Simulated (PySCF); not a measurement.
Species: WCp(CN)(CO)3, C₉H₅NO₃W (singlet state).
Structure used (PBE0-D3(BJ)/def2-SVP), in Å, numbered top down from 1:
```xyz
19
C9H5NO3W angstrom
W     -0.0536    0.0294   -0.5204
C     -1.0457    0.6972    1.4678
C      0.3301    1.0502    1.5859
C      1.0889   -0.1490    1.5763
C      0.1978   -1.2489    1.4465
C     -1.1296   -0.7300    1.3844
H     -1.8856    1.3900    1.4868
H      0.7330    2.0577    1.6792
H      2.1748   -0.2134    1.6198
H      0.4839   -2.2991    1.4220
H     -2.0445   -1.3180    1.3331
C      1.9515   -0.1306   -1.2395
N      3.0694   -0.2220   -1.5544
C      0.2741    1.7007   -1.5912
O      0.4640    2.6791   -2.1526
C     -1.7784    0.2757   -1.5220
O     -2.7624    0.4230   -2.0938
C     -0.0619   -1.5376   -1.7840
O     -0.0685   -2.4609   -2.4596
```

Computed at PBE0/pcSseg-1 (def2-TZVP on W) (PySCF, non-relativistic but for the core potentials past Kr), with Q(14N) = 0.02044 b, Q(17O) = −0.0256 b: N13, 14N (I = 1): χzz = -4.673 MHz, η = 0.172; O15, 17O (I = 5/2): χzz = 1.051 MHz, η = 0.544; O17, 17O (I = 5/2): χzz = -1.294 MHz, η = 0.209; O19, 17O (I = 5/2): χzz = 1.047 MHz, η = 0.515.

(1) Where would the pure quadrupole (NQR) lines of 14N at N13 fall for the rigid, isolated species?

(2) Find the zero-field quadrupole resonance frequencies of 17O at O15.

(3) Where would the pure quadrupole (NQR) lines of 17O at O17 fall for the rigid, isolated species?

(4) Where would the pure quadrupole (NQR) lines of 17O at O19 fall for the rigid, isolated species?

Results:

(1) From ν± = (3/4)|χ|(1 ± η/3) and ν0 = |χ|η/2: ν+ 3.706 MHz, ν− 3.304 MHz, ν0 0.402 MHz (nitrogen bonded to C).

(2) From the eigenvalues of H = χ/[4I(2I − 1)] × [3Iz² − I(I + 1) + η(Ix² − Iy²)], steps between neighbouring levels, labelled as for η = 0: ±1/2↔±3/2 0.202 MHz, ±3/2↔±5/2 0.300 MHz (oxygen bonded to C).

(3) From the eigenvalues of H = χ/[4I(2I − 1)] × [3Iz² − I(I + 1) + η(Ix² − Iy²)], steps between neighbouring levels, labelled as for η = 0: ±1/2↔±3/2 0.203 MHz, ±3/2↔±5/2 0.385 MHz (oxygen bonded to C).

(4) From the eigenvalues of H = χ/[4I(2I − 1)] × [3Iz² − I(I + 1) + η(Ix² − Iy²)], steps between neighbouring levels, labelled as for η = 0: ±1/2↔±3/2 0.197 MHz, ±3/2↔±5/2 0.300 MHz (oxygen bonded to C).

In a crystal, neighbours and librations shift these lines. Atoms past krypton carry effective core potentials; spin–orbit coupling is left out. The basis is small and wasn't made for field gradients, so the couplings can be 20 % off.

Timing: the PBE0/pcSseg-1 W:def2-TZVP NMR shielding run behind this (19 atoms in its input) needed 49 s on 2 threads of AMD EPYC 9R45, with a peak memory of 2.7 GiB. The host was shared, so the time is rough.
